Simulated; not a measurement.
CH3FGeO can be A, `C[O][Ge][F]`, or B, `[F][GeH]1[CH2][O]1`.

Calculated with an electronic-structure code (gas phase, PBE0-D4/def2-TZVP geometries, no zero-point term in ΔE). CBS: MP2 limit from def2 TZ/QZ plus the TZ coupled-cluster correction, frozen cores. Functionals use def2-TZVPP. B3LYP here is the variant with VWN-RPA as its local correlation; programs differ in this. For Ge outer-core shells are correlated without core-valence functions, which leaves a few kJ/mol of doubt a bond. Scalar relativity is left out up to krypton. One conformer a species, not always the lowest.

Problem. Which isomer does CCSD(T)/CBS put lower? Give the gap. (An estimate is asked.)

Solution. Computed: A, by 177.5 kJ/mol.

Problem. Give E(B) − E(A) in kJ/mol with MP2/def2-TZVPP, PBE-D4, CCSD/def2-TZVPP, B3LYP-D4, B2PLYP, PBE0-D4, HF/def2-TZVPP. (Best estimate.)

Solution. The program gave: MP2/def2-TZVPP 162.0, PBE-D4 178.7, CCSD/def2-TZVPP 172.9, B3LYP-D4 202.4, B2PLYP 188.1, PBE0-D4 175.8, HF/def2-TZVPP 203.0. None reverses the order clearly.

Problem. Does the order hold for the free energy at 298.15 K (harmonic terms from PBE0-D4)? (Estimate.)

Solution. Computed: Yes: G(B) − G(A) = +171.8 kJ/mol, for one conformer each.

Largest T1 diagnostic: 0.015.

In def2-TZVPP, CCSD(T) changes the Hartree–Fock value by −35.4 kJ/mol (the triples alone add −5.3 kJ/mol) and MP2 changes it by −41.0 kJ/mol. Leaving LDA and LC-ωPBE aside and taking each functional with its dispersion term where it has one, the values, not all of them listed here, spread over 41.0 kJ/mol, from PBE-QIDH to BLYP-D4. LDA lies −8.1 kJ/mol from PBE without D4.

Wall-clock times of runs on species here (7 atoms): BLYP-D4/def2-TZVPP single point (2 runs), 1.8 to 2 s each; LC-wPBE/def2-TZVPP single point, 2.6 s; PBE0-D4/def2-TZVP relaxation (2 runs), 20 to 32 s each; PBE0-D4/def2-TZVP vibrational analysis (2 runs), 89 s to 1.8 min each. They ran on 2 threads of Arm Neoverse V1 (where recorded). Some hosts were shared, and the program was a development build.
